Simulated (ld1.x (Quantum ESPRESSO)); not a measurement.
Plane-wave convergence, TM potential for Po

```json
{"Element": "polonium (Po)", "Generator": "ld1.x (Quantum ESPRESSO) 7.5", "Type": "norm-conserving Troullier–Martins (Kleinman–Bylander form)", "Functional": "LDA (PZ)", "Relativity": "scalar-relativistic", "Frozen core": "[Kr] 4d10 4f14 5s2", "Valence charge": "22", "Reference configuration": "5p6 5d10 6s2 6p2 (charge +2)", "Partial waves": "6s (bound): rc 1.85 bohr; 5p (bound): rc 1.55 bohr; 5f channel at 0.05 Ry: rc 2.05 bohr; 5d (bound): rc 1.95 bohr", "Local potential": "the d channel", "Core correction": "a·sin(br)/r model core inside 1.10 bohr"}
```

Occupied shells without a wave of their own: 6p. They enter only through the test configuration that unscreens the potential, and ld1.x also counts them in the model core charge.

The pseudo-atom Hamiltonian at the reference potential is diagonalised in spherical Bessel functions j_l(qr) that vanish at 20 bohr, with q² up to the cutoff. All-electron valence levels (Ry): 6s -2.5249, 5p -9.1649, 6p -1.5791, 5d -3.7947.

Q: How do the lowest levels (Ry) of each channel move with the cutoff, and are there ghosts?

A:

```json
{"cutoff (Ry)": "8", "s #1": "-2.5692", "s #2": "-1.9500", "p #1": "-5.7005", "p #2": "-1.0558", "f #1": "-0.3488", "d #1": "-1.6183", "Σ f·Δε (mRy)": "43693.5"}
{"cutoff (Ry)": "12", "s #1": "-4.3528", "s #2": "-2.5064", "p #1": "-7.3082", "p #2": "-1.2508", "f #1": "-0.3570", "d #1": "-2.1974", "Σ f·Δε (mRy)": "27814.6"}
{"cutoff (Ry)": "18", "s #1": "-7.2264", "s #2": "-2.5097", "p #1": "-8.5691", "p #2": "-1.4338", "f #1": "-0.3661", "d #1": "-2.9417", "Σ f·Δε (mRy)": "12433.4"}
{"cutoff (Ry)": "21", "s #1": "-8.0023", "s #2": "-2.5138", "p #1": "-8.8357", "p #2": "-1.4844", "f #1": "-0.3696", "d #1": "-3.1879", "Σ f·Δε (mRy)": "8262.2"}
{"cutoff (Ry)": "30", "s #1": "-9.0152", "s #2": "-2.5224", "p #1": "-9.1365", "p #2": "-1.5651", "f #1": "-0.3780", "d #1": "-3.5958", "Σ f·Δε (mRy)": "2200.1"}
{"cutoff (Ry)": "40", "s #1": "-9.2644", "s #2": "-2.5244", "p #1": "-9.1617", "p #2": "-1.5811", "f #1": "-0.3812", "d #1": "-3.7670", "Σ f·Δε (mRy)": "301.2"}
{"cutoff (Ry)": "50", "s #1": "-9.2733", "s #2": "-2.5246", "p #1": "-9.1623", "p #2": "-1.5827", "f #1": "-0.3819", "d #1": "-3.7923", "Σ f·Δε (mRy)": "41.5"}
{"cutoff (Ry)": "60", "s #1": "-9.2747", "s #2": "-2.5248", "p #1": "-9.1636", "p #2": "-1.5828", "f #1": "-0.3820", "d #1": "-3.7944", "Σ f·Δε (mRy)": "11.6"}
{"cutoff (Ry)": "70", "s #1": "-9.2769", "s #2": "-2.5249", "p #1": "-9.1646", "p #2": "-1.5829", "f #1": "-0.3820", "d #1": "-3.7944", "Σ f·Δε (mRy)": "4.6"}
{"cutoff (Ry)": "90", "s #1": "-9.2779", "s #2": "-2.5249", "p #1": "-9.1649", "p #2": "-1.5830", "f #1": "-0.3820", "d #1": "-3.7946", "Σ f·Δε (mRy)": "1.0"}
{"cutoff (Ry)": "110", "s #1": "-9.2779", "s #2": "-2.5249", "p #1": "-9.1649", "p #2": "-1.5830", "f #1": "-0.3820", "d #1": "-3.7947", "Σ f·Δε (mRy)": "0.2"}
{"cutoff (Ry)": "400", "s #1": "-9.2779", "s #2": "-2.5249", "p #1": "-9.1649", "p #2": "-1.5830", "f #1": "-0.3820", "d #1": "-3.7947", "Σ f·Δε (mRy)": "0.0"}
```

Result: ghost state, extra bound levels that the all-electron valence spectrum of the same l lacks: s at -126.2 eV (a true bound ghost makes a file unfit for plane-wave use); 10 mRy is reached at 70 Ry and 1 mRy at 90 Ry.

Note: ghost state, extra bound levels that the all-electron valence spectrum of the same l lacks: s at -126.2 eV. A true bound ghost makes a file unfit for plane-wave use. ld1.x takes every shell without a wave as core, so the model core holds the 6p electrons as well and exchange and correlation see them twice. This cancels in the reference configuration, but the file is broken for other ones, and its errors say nothing about a proper core correction. Its largest configuration-test error is -308 meV.

Timing: the run behind this took 2.8 s (wall time) on one thread (processor not recorded).
